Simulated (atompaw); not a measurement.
Building the PAW (atompaw) potential for Ar (PBE, scalar-relativistic).

```json
{
 "Element": "Ar",
 "Generator": "atompaw 4.2.0.5",
 "Type": "PAW",
 "Functional": "PBE",
 "Relativity": "scalar-relativistic",
 "Frozen core": "[He]",
 "Valence charge": "16",
 "Reference configuration": "2s2 2p6 3s2 3p6",
 "Partial waves": "2s (bound): rc 0.65 bohr; 3s (bound): rc 0.65 bohr; 2p (bound): rc 0.40 bohr; 3p (bound): rc 0.70 bohr; 3d channel at 0.05 Ry: rc 0.75 bohr; 3d channel at 2.7 Ry: rc 0.75 bohr",
 "Local potential": "bessel scheme, radius 0.50 bohr",
 "Core correction": "smooth core density matched at 0.70 bohr",
 "Augmentation charge": "gaussian compensation charge, radius 0.55 bohr; PAW radius 0.75 bohr; waves and projectors: custom polynom vanderbiltortho"
}
```

All-electron outer shells of the reference configuration (PBE, scalar-relativistic, ld1.x):

```json
{"shell": "1s", "level (eV)": "-3120.36", "outermost node (bohr)": "–", "outermost maximum (bohr)": "0.06"}
{"shell": "2s", "level (eV)": "-296.99", "outermost node (bohr)": "0.12", "outermost maximum (bohr)": "0.34"}
{"shell": "2p", "level (eV)": "-229.89", "outermost node (bohr)": "–", "outermost maximum (bohr)": "0.28"}
{"shell": "3s", "level (eV)": "-24.29", "outermost node (bohr)": "0.52", "outermost maximum (bohr)": "1.17"}
{"shell": "3p", "level (eV)": "-10.27", "outermost node (bohr)": "0.49", "outermost maximum (bohr)": "1.30"}
```

(1) What does a ghost test show?

(2) Is the overlap operator S = 1 + Σ q|β⟩⟨β| positive definite (Bessel basis up to 400 Ry)?

Answers

(1) No extra level below or beside the all-electron valence levels (s, p, d, f tested).

(2) Yes: its lowest eigenvalue is 0.50 (p channel).

Time and hardware: the atompaw run behind this took 1.4 s (wall time) on one thread (processor not recorded).
